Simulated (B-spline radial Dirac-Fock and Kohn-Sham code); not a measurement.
## Ac²⁺: non-radiative channels of the L1 vacancy

System: actinium as Ac²⁺, [Rn] 7s1.

Method: independent-particle rates on relativistic LDA orbitals of the hole state (multipoles up to L = 3, Coulomb Auger matrix elements, transition energies from Dirac-Fock). Computed with a radial B-spline solver. Kinetic energies are configuration averages from the vacuum level; the two-hole energies are estimated from single-hole states.

```tsv
transition	kinetic energy (eV)	width (meV)	share (%)
L1-L2N4	17.01	80.6	0.6
L1-L2N5	52.98	96.1	0.7
L1-L2N6	388.5	203	1.5
L1-L2N7	397.7	271	2.0
L1-L2O1	441.3	76.0	0.6
L1-L3M4	454.6	3440	25.6
L1-L3M5	615.5	4290	31.8
L1-L3N1	2629.6	252	1.9
L1-L3N2	2782.6	102	0.8
L1-L3N3	2980.1	128	1.0
L1-L3N4	3227.8	492	3.7
L1-L3N5	3265.9	587	4.4
L1-L3N6	3599.7	352	2.6
L1-L3N7	3609.1	427	3.2
L1-L3O4	3852.9	85.4	0.6
L1-L3O5	3859.9	100	0.7
L1-M1M1	9719.4	75.8	0.6
L1-M1M2	10079.0	158	1.2
L1-M1M3	10825.0	237	1.8
L1-M1M4	11359.2	178	1.3
L1-M1M5	11511.4	218	1.6
L1-M2M5	11851.7	85.4	0.6
L1-M4M5	13138.4	300	2.2
L1-M5M5	13292.4	78.3	0.6
```

Coster-Kronig rates are the weakest part of this model and often come out 1.5 to 2.5 times too large. The listed channels hold 91 % of the non-radiative rate. Summed by principal shells, of 13.5 eV in all: LLM 57.4 %, LLN 22.2 %, LMM 10.3 %, LMN 4.4 %, LLO 3.7 %, LMO 0.8 %.
